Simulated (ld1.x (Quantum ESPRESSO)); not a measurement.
Pseudopotential generation for Ti: PAW, PBE, scalar-relativistic.

titanium, PAW, made with ld1.x (Quantum ESPRESSO) 7.5 (PBE, scalar-relativistic). Core [Ar], reference 3d2 4s2 4p0. Waves: 4s (bound): rcut 2.20, rcutus 2.85 bohr; 4s channel at 0.15 Ry: rcut 2.20, rcutus 2.85 bohr; 4p (bound, empty): rcut 2.75, rcutus 3.60 bohr; 4p channel at 1.8 Ry: rcut 2.75, rcutus 3.60 bohr; 3d (bound): rcut 1.50, rcutus 2.10 bohr; 3d channel at 0.45 Ry: rcut 1.50, rcutus 2.10 bohr. Local part: all-electron potential smoothed inside 3.00 bohr (lloc = -1). Core correction: Bessel-smoothed model core inside 1.50 bohr. Augmentation charge: PSQ, inside the norm-conserving radii.

Estimate the cutoffs (Ry, on a coarse ladder) from which the occupation-weighted sum of valence levels, in a spherical-Bessel basis at the reference potential, stays within 10 and 1 mRy of its value at 400 Ry.

21 Ry and 25 Ry.

Does the potential have ghost states?

No extra level below or beside the all-electron valence levels (s, p, d, f tested).

Is the overlap operator S = 1 + Σ q|β⟩⟨β| positive definite (Bessel basis up to 400 Ry)?

Yes: its lowest eigenvalue is 0.42 (s channel).

Which valence shell sets the plane-wave cutoff?

3d: its level needs 25 Ry to come within 1 mRy, against 6 Ry for 4s.

Tests: 3d2 4s1 4p0; 3d2 4s0 4p0; 3d1 4s0 4p0; 3d3 4s0 4p0; 3d1 4s2 4p0; 3d2 4s1 4p1; 3d2 4s1.5 4p0. Which has the largest error in its energy relative to the reference configuration, and how large is it?

3d1 4s0 4p0, with -694 meV (all-electron minus pseudo) on +47.87 eV.

Run time: the calculation behind this needed 1.7 s on one thread (processor not recorded).
